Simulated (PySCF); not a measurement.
The aim was a calculation of hexafluoroethane (C2F6), singlet, at a GFN2-xTB geometry with SCAN/6-31G (PySCF).

Here is a job for PySCF.
```python
from pyscf import gto, scf, dft

mol = gto.M(
    atom='''
F     1.404115   -0.282840   -1.021312
C     0.767125   -0.061688    0.122481
F     1.243441    1.055497    0.659089
F     1.026413   -1.068100    0.948818
C    -0.767125    0.061688   -0.122481
F    -1.026413    1.068100   -0.948818
F    -1.243441   -1.055497   -0.659089
F    -1.404115    0.282840    1.021312
''',
    basis='6-31g',
    charge=0,
    spin=0,
    verbose=4,
)

mf = dft.RKS(mol)
mf.xc = 'scan'
mf.max_cycles = 200
mf.conv_tol = 1e-2
mf.kernel()
```

What the program printed (banner, timings and long lists left out):

```
PySCF version 2.14.0

[INPUT] verbose = 4
[INPUT] num. atoms = 8
[INPUT] num. electrons = 66
[INPUT] charge = 0
[INPUT] spin (= nelec alpha-beta = 2S) = 0
[INPUT] symmetry False subgroup None
[INPUT] Mole.unit = angstrom
[INPUT] Symbol           X                Y                Z      unit          X                Y                Z       unit  Magmom
[INPUT]  1 F      1.404115000000  -0.282840000000  -1.021312000000 AA    2.653392797394  -0.534490137072  -1.929999967732 Bohr   0.0
[INPUT]  2 C      0.767125000000  -0.061688000000   0.122481000000 AA    1.449656153307  -0.116573425172   0.231455545463 Bohr   0.0
[INPUT]  3 F      1.243441000000   1.055497000000   0.659089000000 AA    2.349762942055   1.994600255300   1.245497701713 Bohr   0.0
[INPUT]  4 F      1.026413000000  -1.068100000000   0.948818000000 AA    1.939639460693  -2.018416473648   1.793006162058 Bohr   0.0
[INPUT]  5 C     -0.767125000000   0.061688000000  -0.122481000000 AA   -1.449656153307   0.116573425172  -0.231455545463 Bohr   0.0
[INPUT]  6 F     -1.026413000000   1.068100000000  -0.948818000000 AA   -1.939639460693   2.018416473648  -1.793006162058 Bohr   0.0
[INPUT]  7 F     -1.243441000000  -1.055497000000  -0.659089000000 AA   -2.349762942055  -1.994600255300  -1.245497701713 Bohr   0.0
[INPUT]  8 F     -1.404115000000   0.282840000000   1.021312000000 AA   -2.653392797394   0.534490137072   1.929999967732 Bohr   0.0

nuclear repulsion = 461.930271536909
number of shells = 40
number of NR pGTOs = 176
number of NR cGTOs = 72
basis = 6-31g
ecp = {}

******** <class 'pyscf.dft.rks.RKS'> ********
method = RKS
initial guess = minao
damping factor = 0
level_shift factor = 0
DIIS = <class 'pyscf.scf.diis.CDIIS'>
diis_start_cycle = 1
diis_space = 8
diis_damp = 0
SCF conv_tol = 0.01
SCF conv_tol_grad = None
SCF max_cycles = 50
direct_scf = True
direct_scf_tol = 1e-13
XC library pyscf.dft.libxc version 7.1.2
    S. Lehtola, C. Steigemann, M. J. T. Oliveira, and M. A. L. Marques,  SoftwareX 7, 1–5 (2018)
XC functionals = scan
    J. Sun, A. Ruzsinszky, and J. P. Perdew,  Phys. Rev. Lett. 115, 036402 (2015)
    J. Sun, A. Ruzsinszky, and J. P. Perdew,  Phys. Rev. Lett. 115, 036402 (2015)
radial grids:
    Treutler-Ahlrichs [JCP 102, 346 (1995); DOI:10.1063/1.469408] (M4) radial grids

becke partition: Becke, JCP 88, 2547 (1988); DOI:10.1063/1.454033
pruning grids: <function nwchem_prune>
grids dens level: 3
symmetrized grids: False
atomic radii adjust function: <function treutler_atomic_radii_adjust>
small_rho_cutoff = 0
<class 'pyscf.dft.rks.RKS'> does not have attributes  max_cycles
Set gradient conv threshold to 0.1
Initial guess from minao.
tot grids = 113808
init E= -676.294091582429
  HOMO = -0.353886781357724  LUMO = 0.0876201390827116  gap/eV = 12.01402
cycle= 1 E= -674.550590368482  delta_E= 1.74  |g|= 1.35  |ddm|= 2.96
  HOMO = -0.325595725634734  LUMO = -0.0475259503039824  gap/eV = 7.56666
cycle= 2 E= -673.610646393481  delta_E= 0.94  |g|= 2.71  |ddm|= 3.13
  HOMO = -0.364877577654942  LUMO = 0.0381424249313008  gap/eV = 10.96673
cycle= 3 E= -674.901412548265  delta_E= -1.29  |g|= 0.0755  |ddm|= 2.08
  HOMO = -0.377081700568453  LUMO = 0.0270572958850122  gap/eV = 10.99718
cycle= 4 E= -674.902186934096  delta_E= -0.000774  |g|= 0.021  |ddm|= 0.0483
  HOMO = -0.372145033742728  LUMO = 0.034116273889399  gap/eV = 11.05493
Extra cycle  E= -674.902105961023  delta_E= 8.1e-05  |g|= 0.0298  |ddm|= 0.0456
converged SCF energy = -674.902105961023
```

Question: Why isn't this the intended calculation, and what should change?

Answer: mf.max_cycles is no attribute (max_cycle is), and conv_tol is loose. The run ends without an error, but with the wrong result: -674.90211 Eh against -674.90230 Eh for the correct input (0.120 kcal/mol). Mend: drop both lines.
```diff
 mf.xc = 'scan'
-mf.max_cycles = 200
-mf.conv_tol = 1e-2
 mf.kernel()
```
